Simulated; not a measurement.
Consider the ligand exchange at the Si–O bond: `C#CO[SiH3]` + `O[CH2][ZnH]` → `[SiH3]O[CH2][ZnH]` + `C#CO`.

Calculated with an electronic-structure code (gas phase, PBE0-D4/def2-TZVP geometries, no zero-point term in ΔE). CCSD(T)/CBS is the MP2 limit (def2-TZVPP, def2-QZVPP) plus CCSD(T) − MP2 in def2-TZVPP, frozen cores. This one scheme is used for every species. Functionals use def2-TZVPP. B3LYP here is the variant with VWN-RPA as its local correlation; programs differ in this. Scalar relativity is left out up to krypton. Each species was taken in one conformer, which may not be the lowest.

```tsv
level	ΔE (kcal/mol)
r2SCAN-D4	-1.3
B97M-V	-1.8
CAM-B3LYP-D4	-1.6
B3LYP	-0.7
RPA@PBE/def2-TZVPP	-1.7
HF/def2-SVP	-2.9
CCSD/def2-TZVPP	-1.8
SCS-MP2/def2-QZVPP	-1.3
```

Q: What does CCSD(T)/CBS give? (Best estimate.)

A: the program gave: -1.5 kcal/mol. The listed levels differ from it by 0.2, -0.3, -0.1, 0.8, -0.2, -1.4, -0.3, 0.2 kcal/mol.

Largest T1 diagnostic among the species: 0.014.

At CCSD(T), def2-SVP lies −1.9 kcal/mol from the extrapolated value and def2-TZVPP −0.4 kcal/mol. From BLYP to BHLYP (50 % exact exchange), in def2-TZVPP and without D4, ΔE moves by −1.1 kcal/mol. Leaving LDA and LC-ωPBE aside and taking each functional with its dispersion term where it has one, the values, not all of them listed here, spread over 1.0 kcal/mol, from ωB97M-V to BLYP-D4. LDA lies −0.9 kcal/mol from PBE without D4.

CCSD(T)/CBS has its own doubt, a few kJ/mol, so smaller differences from it don't rank the levels.

Wall times of runs on species here (5 to 10 atoms): CCSD(T)/def2-SVP single point (2 runs), 0.3 to 1.8 s each on 2 to 4 threads; CAM-B3LYP-D4/def2-TZVPP single point (4 runs), 0.55 to 3.9 s each on 2 to 4 threads; MP2/def2-QZVPP single point, 13 s on 2 threads; PBE0-D4/def2-TZVP vibrational analysis (4 runs), 10 s to 2.2 min each on 2 to 4 threads. They ran on Arm Neoverse V1 or Arm Neoverse V2 (where recorded). Some hosts were shared, and the program was a development build.
